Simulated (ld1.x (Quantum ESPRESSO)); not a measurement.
Scattering properties, RRKJ potential for neptunium (Np)

ld1.x (Quantum ESPRESSO) 7.5 input, shortened:

```
&input
   title='Np', zed=93., rel=1, dft='PW91', iswitch=3,
   config='[Rn] 5f4 6d1 7s1.75 7p0.25'
 /
 &inputp
   pseudotype=2, tm=.false., lloc=0,
   nlcc=.false.
 /
4
6P  2  1   6.00   0.00  2.75  2.75  0.0
6D  3  2   1.00   0.00  3.95  3.95  0.0
5F  4  3   4.00   0.00  1.15  1.15  0.0
6S  1  0   2.00   0.00  2.60  2.60  0.0
 &test
   configts(1)='5f4 6s2 6p6 6d1 7s1.75 7p0.25'
 /
```

Occupied shells without a wave of their own: 7p, 7s. They enter only through the test configuration that unscreens the potential.

The phase is arctan(r·u′/u) with u = r·R(r), unwrapped; energies in Ry, scanned from -6 to 5 Ry. A pole is an energy at which the radial function vanishes at the test radius. The pseudo phase is shifted by a multiple of π to meet the all-electron one at the reference energy, and phase errors are pseudo minus all-electron; the curves can meet again beyond the range given. Levels narrower than the energy grid can be missing from the lists of poles.

For each channel, where are the poles, and over which energies does the pseudopotential scatter like the atom?

```tsv
channel	radius (bohr)	reference energy (Ry)	poles, all-electron	poles, pseudo	unbroken range about the reference energy with phases within 0.05 rad	phase error 1 Ry above the reference energy (rad)
s	4.31	-3.70	0.22, 3.51	-0.30, 2.13	below -0.9	+0.001
p	4.31	-1.79	-1.78, 1.06, 4.70	-1.68, 0.89, 3.80	not even at the reference energy	-3.133
d	4.31	-0.19	0.02, 2.47	0.09, 2.50	not even at the reference energy	+0.122
f	4.31	-0.34	-0.33, 1.70, 4.66	-0.20, 1.60, 4.51	not even at the reference energy	-3.046
```

An occupied level of the Bessel-basis test differs from the generator's by 0.07 Ry, so cutoffs and ghosts were not judged. The potential misses its own reference levels by up to 2.6 eV, so it is not fit for use.

Phases in the f channel:

```csv
E (Ry),all-electron,pseudo
-6.00,1.478,-1.663
-5.74,1.476,-1.665
-5.48,1.474,-1.667
-5.22,1.472,-1.670
-4.96,1.469,-1.672
-4.70,1.466,-1.675
-4.44,1.464,-1.677
-4.18,1.461,-1.681
-3.92,1.457,-1.684
-3.66,1.454,-1.688
-3.40,1.449,-1.692
-3.14,1.445,-1.696
-2.88,1.440,-1.701
-2.62,1.434,-1.707
-2.36,1.427,-1.713
-2.10,1.420,-1.721
-1.84,1.411,-1.730
-1.58,1.400,-1.740
-1.32,1.386,-1.753
-1.06,1.369,-1.770
-0.80,1.344,-1.793
-0.54,1.300,-1.830
-0.28,-1.774,-1.974
-0.02,-1.899,-5.007
0.24,-2.032,-5.142
0.50,-2.375,-5.456
0.76,-3.537,-6.612
1.02,-4.334,-7.488
1.28,-4.563,-7.725
1.54,-4.669,-7.834
1.80,-4.739,-7.911
2.06,-4.801,-7.988
2.32,-4.876,-8.102
2.58,-5.005,-8.389
2.84,-5.398,-9.713
3.10,-6.940,-10.599
3.36,-7.530,-10.795
3.62,-7.682,-10.878
3.88,-7.753,-10.926
4.14,-7.796,-10.960
4.40,-7.828,-10.986
4.66,-7.854,-11.009
4.92,-7.878,-11.031
```

The calculation behind this took 7.8 s of wall time on one thread (processor not recorded).
